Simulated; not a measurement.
Trend from Rf+ to Hs+: ionisation energy by Delta-SCF between NIST ground configurations, and size. Method: scalar-relativistic Kohn-Sham, LDA (Slater exchange, Perdew-Wang correlation), spin-unpolarised, spherical densities, point nucleus; computed with a radial shooting solver on a logarithmic mesh with Libxc functionals.

species      configuration  IE (eV)  NIST (eV)       kind  -e(HOMO) (eV)  outermost  <r> outermost (bohr)
Rf+      [Rn] 5f14 6d1 7s2   14.016      14.35     theory     9.662 (6d)         7s                  3.00
Db+      [Rn] 5f14 6d2 7s2   17.343         14     theory    10.902 (6d)         7s                  2.88
Sg+      [Rn] 5f14 6d3 7s2   18.310       17.1  semi-emp.    12.087 (6d)         7s                  2.77
Bh+      [Rn] 5f14 6d4 7s2   19.231       17.5  semi-emp.    13.235 (6d)         7s                  2.67
Hs+      [Rn] 5f14 6d5 7s2   20.119       18.2  semi-emp.    14.357 (6d)         7s                  2.59

Reference values: NIST Atomic Spectra Database (exp. = measured, semi-emp. = semi-empirical, theory = theoretical value adopted there). Spin polarisation and multiplet splitting are left out, so open shells lie too high by an amount that depends on their filling. Spin-orbit splitting is averaged out at the scalar-relativistic level.

Beside tabulated values, note that spin-unpolarised runs miss the spin-polarisation part of the exchange energy of open shells, and scalar-relativistic runs lack spin-orbit coupling.

Cost: 10 timed runs behind this took 0.21 to 0.23 s of wall time each (median 0.22 s), on one thread (processor not recorded).
